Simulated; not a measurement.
Results of a calculation; reference values are marked as such.
Md+, 100 electrons, occupied as [Rn] 5f13 7s1.

Code: a radial shooting solver on a logarithmic mesh with Libxc functionals. Model: scalar-relativistic Kohn-Sham, LDA (Slater exchange, VWN5 correlation), spin-unpolarised, spherical densities, finite nucleus; Fermi nuclear charge, rms radius 5.89 fm (estimated from 0.836 A^(1/3) + 0.57 fm); hard spherical wall at 7 bohr.

Energy parts (eV):
total: -968485.76
kinetic: 1189471.69
electron-nucleus: -2498495.90
Hartree: 355341.08
exchange-correlation: -14802.63

Orbitals (lengths in bohr, moments of r in powers of bohr; <r^-3> diverges for s and p1/2; r(max) is where P^2 peaks; r(90%) holds 90 % of the orbital's charge):
orbital,occ.,eigenvalue (eV),<r^-3>,<r^2>,r(90%),r(max)
1s,2,-146111.5,-,0.0001990,0.0221,0.006783
2s,2,-28357.01,-,0.002934,0.0778,0.04157
2p,6,-22699.18,71400,0.002775,0.0780,0.03660
3s,2,-7369.552,-,0.01885,0.189,0.1185
3p,6,-5831.698,17970,0.02107,0.202,0.1237
3d,10,-4683.161,1817,0.01770,0.190,0.1016
4s,2,-1977.392,-,0.08532,0.393,0.2628
4p,6,-1476.970,4964,0.1025,0.433,0.2856
4d,10,-1039.642,465.4,0.1107,0.457,0.2880
4f,14,-599.8440,107.7,0.1041,0.459,0.2456
5s,2,-460.6415,-,0.3452,0.783,0.5328
5p,6,-298.9867,1301,0.4481,0.897,0.5979
5d,10,-148.3406,102.5,0.6043,1.06,0.6660
5f,13,-12.3703,12.25,1.470,1.76,0.8049
6s,2,-68.8220,-,1.689,1.75,1.117
6p,6,-32.3340,186.1,2.837,2.31,1.373
6d,0,-6.0977,4.580,8.991,4.31,2.206
6f,0,3.9175,0.4410,20.01,5.67,4.485
7s,1,-9.6511,-,11.72,4.64,2.941
7p,0,-4.0458,24.82,16.75,5.34,3.877

The highest occupied level is 7s at -9.651 eV. The density falls to 0.001 e/bohr^3 at r = 4.30 bohr. Summed over all electrons, <r^2> = 64.37 bohr^2, which gives a Langevin (diamagnetic) susceptibility term of -51 x 10^-6 cm^3/mol. The pressure on the wall is 0.413 GPa. The electron density at the nucleus is 1.489e+07 e/bohr^3 (large components only).

The calculation behind this took 0.19 s of wall time on one thread (processor not recorded).
